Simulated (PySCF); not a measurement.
A side-by-side comparison of computed properties.

First species: C6H11PSe.
SMILES: `CC1=C(C)[P@@H](=[Se])CC1`

Second species: C3H2FPS.
Atom-mapped SMILES: `[F:1][c:2]1[cH:3][s:4][cH:5][p:6]1` (hydrogens: H7 on C3; H8 on C5)

Levels: B3LYP/def2-SVPD for HOMO energy, LUMO energy, HOMO–LUMO gap and static isotropic polarisability; TDDFT B3LYP/def2-SVPD for lowest singlet excitation; TDA B3LYP/def2-SVPD for lowest triplet excitation (Tamm–Dancoff); ΔSCF B3LYP/def2-SVPD for vertical ionisation energy. Geometries: PBE0-D3(BJ)/def2-SVP. Each structure is a single optimised conformer of the isolated species, non-relativistic unless stated. Electronic properties by PySCF.

Values for the first species:

| Quantity | Value |
| --- | --- |
| HOMO energy | -5.75 eV |
| LUMO energy | -0.77 eV |
| HOMO–LUMO gap | 4.98 eV |
| Lowest singlet excitation | 4.14 eV |
| Lowest triplet excitation (Tamm–Dancoff) | 3.94 eV |
| Static isotropic polarisability | 129.8 au |
| Vertical ionisation energy | 7.92 eV |

Problem. Estimate the same properties for the second species, and the change in each.

Solution. 
```
                                property     first    second  second less first
                             HOMO energy  -5.75 eV  -7.02 eV           -1.27 eV
                             LUMO energy  -0.77 eV  -1.79 eV           -1.02 eV
                           HOMO–LUMO gap   4.98 eV   5.23 eV           +0.25 eV
               lowest singlet excitation   4.14 eV   4.79 eV           +0.65 eV
lowest triplet excitation (Tamm–Dancoff)   3.94 eV   3.21 eV           -0.73 eV
         static isotropic polarisability  129.8 au   75.7 au           -54.1 au
              vertical ionisation energy   7.92 eV   9.21 eV           +1.29 eV
```

On the first: No computed singlet falls in the visible range (750 to 380 nm, 1.65 to 3.26 eV); S1 lies 0.88 eV above its blue end. The ΔSCF ionisation energy exceeds −ε(HOMO) by 2.17 eV with B3LYP. Relativistic effects, spin–orbit coupling among them, are left out although an element past zinc is present.

On the second: The principal polarisabilities are 49.9, 81.1 and 96.0 au; their mean is the isotropic value. The ΔSCF ionisation energy exceeds −ε(HOMO) by 2.19 eV with B3LYP.

Timing: of two timed runs behind this (TDDFT B3LYP/def2-SVPD; inputs of 8 to 19 atoms), the shorter took 1.9 min of wall time and the longer 11 min, on one thread of Arm Neoverse N1 or Arm Neoverse V2. The hosts were shared with other jobs.
